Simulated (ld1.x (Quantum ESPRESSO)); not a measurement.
# Wu–Cohen PAW dataset for indium, scalar-relativistic all-electron reference.

| Property | Result |
| --- | --- |
| Element | indium |
| Generator | ld1.x (Quantum ESPRESSO) 7.5 |
| Type | PAW |
| Functional | Wu–Cohen |
| Relativity | scalar-relativistic |
| Frozen core | [Kr] 4d10 |
| Valence charge | 3 |
| Reference configuration | 5s2 5p1 |
| Partial waves | 5s (bound): rcut 1.75, rcutus 2.30 bohr; 5s channel at 1.35 Ry: rcut 1.75, rcutus 2.30 bohr; 5p (bound): rcut 2.10, rcutus 2.25 bohr; 5p channel at 0.15 Ry: rcut 2.10, rcutus 2.25 bohr; 5d channel at -0.15 Ry: rcut 2.20, rcutus 2.45 bohr |
| Local potential | all-electron potential smoothed inside 2.40 bohr (lloc = -1) |
| Core correction | Bessel-smoothed model core, default radius (core density twice the valence density) |
| Augmentation charge | PSQ, inside the norm-conserving radii |

All-electron outer shells of the reference configuration (Wu–Cohen, scalar-relativistic, ld1.x):

| shell | level (eV) | outermost node (bohr) | outermost maximum (bohr) |
| --- | --- | --- | --- |
| 4p | -78.04 | 0.42 | 0.82 |
| 4d | -18.57 | 0.40 | 0.94 |
| 5s | -8.27 | 1.02 | 2.16 |
| 5p | -2.50 | 1.14 | 2.85 |

Results:

| Item | Value |
| --- | --- |
| Largest excitation error | -264 meV (all-electron minus pseudo) for 5s1 5p0, out of 7 test configurations |
| Lowest eigenvalue of the overlap operator | -0.03 (d channel); it is negative, so in a basis up to 400 Ry S is not positive definite and the file is unfit for use |
| Density cutoff estimated by the generator | 87 Ry |

The ghost test of this file was not conclusive. Its overlap operator is not positive definite in a basis up to 400 Ry (lowest eigenvalue d -0.03), so the file is unfit for use: the generalised eigenproblem breaks down once the basis is large enough, and its test numbers describe a broken file.

Generation and tests took about 2.3 s on one core of a shared server CPU.
